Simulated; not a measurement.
The same ligand exchange along the group Mg, Zn, Cd.

Gas-phase electronic energies from the program, PBE0-D4/def2-TZVP geometries. CBS: MP2 limit from def2 TZ/QZ plus the TZ coupled-cluster correction, frozen cores. This one scheme is used for every species. Elements past krypton have def2 core potentials. For Br, Cd, Mg outer-core shells are correlated without core-valence functions, which leaves a few kJ/mol of doubt a bond. Scalar relativity is left out up to krypton. Each species was taken in one conformer, which may not be the lowest.

```tsv
reaction	CCSD(T)/CBS(def2) (eV)
`C[O][Mg][NH2]` + HBr → `[NH2][Mg][Br]` + CH₃OH	?
`C[O][Zn][NH2]` + HBr → `[NH2][Zn][Br]` + CH₃OH	-1.28
`C[O][Cd][NH2]` + HBr → `[NH2][Cd][Br]` + CH₃OH	-1.56
```

(1) Fill in the missing values. (An estimate is asked.)

Largest T1 diagnostic: 0.016, for `C[O][Zn][NH2]`.

Results:

(1) The calculation gave: `C[O][Mg][NH2]` + HBr → `[NH2][Mg][Br]` + CH₃OH: -0.96 eV.

Wall-clock times of runs on species here: PBE0-D4/def2-TZVP vibrational analysis (8 runs), 3.5 to 92 s each. They ran on 2 to 4 threads of various AMD EPYC and Arm Neoverse processors (where recorded). Some shared hosts; development build.
